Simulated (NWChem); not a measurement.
Molecule: BPH₆; SMILES of its parts B.P

```xyz
8

B      0.0000     0.0000    -1.3637
H      0.7627     0.9071    -1.6541
H      0.4043    -1.1141    -1.6541
H     -1.1670     0.2069    -1.6541
P      0.0000     0.0000     0.5579
H      1.2305    -0.2182     1.2255
H     -0.8042    -0.9566     1.2255
H     -0.4263     1.1748     1.2255
```
Atoms are numbered in this order, from 1.

Results from NWChem. Pople sets run with spherical d functions. All runs use the structure optimised with PBE0/def2-SVP. Isotropic polarisability at PBE0/6-31+G*. A Cauchy series cut after its second term is a line in ω².

```
row      ω² (10⁻³ Ha²)  α (bohr³)
-------  -------------  ---------
static            0.00      42.93
1065 nm           1.83   withheld
589 nm            5.98      44.46
400 nm           12.97      46.46
```

Fit a straight line of the last column on the one before it, predict the withheld value, and compare with the run.


1. Means of the 3 shown rows: x = 6.317, y = 44.617. Slope Σ(x − x̄)(y − ȳ)/Σ(x − x̄)² = 22.97/84.28 = 0.2726; intercept 42.895.
2. The shown rows scatter about the line by 0.046 (root mean square); the largest residual is -0.07, at 589 nm.
3. At x = 1.83 (1065 nm; inside the shown range) the line gives 43.39.
4. The run gives 43.38, -0.01 from the line, 0.2 times the scatter. The intercept estimates α(0), and the slope, 273 bohr³/Ha², the next Cauchy moment.
